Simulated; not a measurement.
Reactions of C₂H₆B₂ (`BB1CC1`).

Isolated molecules relaxed with PBE0-D4/def2-TZVP; ΔE leaves out vibrations. CCSD(T)/CBS is the MP2 limit (def2-TZVPP, def2-QZVPP) plus CCSD(T) − MP2 in def2-TZVPP, frozen cores. This one scheme is used for every species. DFT in def2-TZVPP. For Br outer-core shells are correlated without core-valence functions, which leaves a few kJ/mol of doubt a bond. Scalar relativity is left out up to krypton. One conformer a species, not always the lowest.

| reaction | B2PLYP (kJ/mol) | PBE-D4 (kJ/mol) | ωB97M-V (kJ/mol) | r2SCAN-D4 (kJ/mol) | CCSD(T)/CBS(def2) (kJ/mol) |
| --- | --- | --- | --- | --- | --- |
| `BB1CC1` → `B/C=C/B` | -36 | 0 | -23 | -5 | -36 |
| `BB1CC1` → `BBC=C` | -15 | 11 | -4 | 9 | -15 |
| `BB1CC1` + `[OH][AlH2]` → `[AlH2][O]B1CC1` + BH₃ | -98 | -71 | -96 | -80 | -95 |
| `BB1CC1` + HBr → `BrB1CC1` + BH₃ | -47 | -27 | -46 | -33 | -50 |
| `BB1CC1` + CH₄ → `CB1CC1` + BH₃ | 31 | 49 | 27 | 45 | 28 |

Largest T1 diagnostic: 0.014, for `BB1CC1`.

Wall-clock times of runs on species here: PBE0-D4/def2-TZVP vibrational analysis (9 runs), 1.7 s to 2.3 min each. They ran on 2 threads of various AMD EPYC and Arm Neoverse processors (where recorded). Some shared hosts; development build.
